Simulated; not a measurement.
All-electron atom: Sg2+ in [Hg] 5f14 6p5 6d3 7s1 6f1 (not the ground configuration). All-electron calculation, Dirac Kohn-Sham, PBE, spin-unpolarised, spherical densities, finite nucleus; open shells fill j = l - 1/2 first; Fermi nuclear charge, rms radius 5.97 fm (estimated from 0.836 A^(1/3) + 0.57 fm). Program: a radial shooting solver on a logarithmic mesh with Libxc functionals.

Radial electron density D(r) = 4 pi r^2 rho(r):

```
   r/bohr * D(r) (the largest magnitude, 213, reaches the edge; | marks zero)
0.0004742 |     *
 0.000561 |      *
0.0006636 |       *
0.0007788 |         *
0.0009212 |           *
  0.00109 |              *
 0.001289 |                 *
 0.001513 |                    *
  0.00179 |                       *
 0.002117 |                           *
 0.002504 |                               *
 0.002939 |                                   *
 0.003476 |                                      *
 0.004112 |                                          *
 0.004865 |                                            *
 0.005709 |                                              *
 0.006753 |                                              *
 0.007988 |                                             *
  0.00945 |                                           *
  0.01109 |                                         *
  0.01312 |                                       *
  0.01552 |                                       *
  0.01836 |                                         *
  0.02171 |                                             *
  0.02548 |                                                 *
  0.03014 |                                                     *
  0.03566 |                                                      *
  0.04218 |                                                   *
   0.0495 |                                               *
  0.05856 |                                            *
  0.06927 |                                              *
  0.08194 |                                                   *
  0.09616 |                                                      *
   0.1137 |                                                   *
   0.1346 |                                          *
   0.1592 |                                    *
   0.1868 |                                     *
    0.221 |                                         *
   0.2614 |                                       *
   0.3092 |                             *
   0.3628 |                    *
   0.4292 |               *
   0.5077 |               *
   0.6006 |               *
   0.7105 |            *
   0.8338 |         *
   0.9863 |      *
    1.167 |    *
     1.38 |  *
     1.62 | *
    1.916 |*
    2.266 |*
    2.681 *
    3.146 *
    3.722 *
    4.403 *
    5.208 *
    6.112 *
     7.23 *
    8.552 *
    10.12 *
    11.87 *
    14.04 *
```

D(r) has 5 maxima, at r = 0.00649, 0.0337, 0.0969, 0.232, 0.533 bohr, and minima at 0.0147, 0.0595, 0.168, 0.465 bohr, inside which lie 2.18, 10.68, 30.42, 63.68 electrons.

Timing: the calculation behind this took 0.31 s of wall time on one thread (processor not recorded).
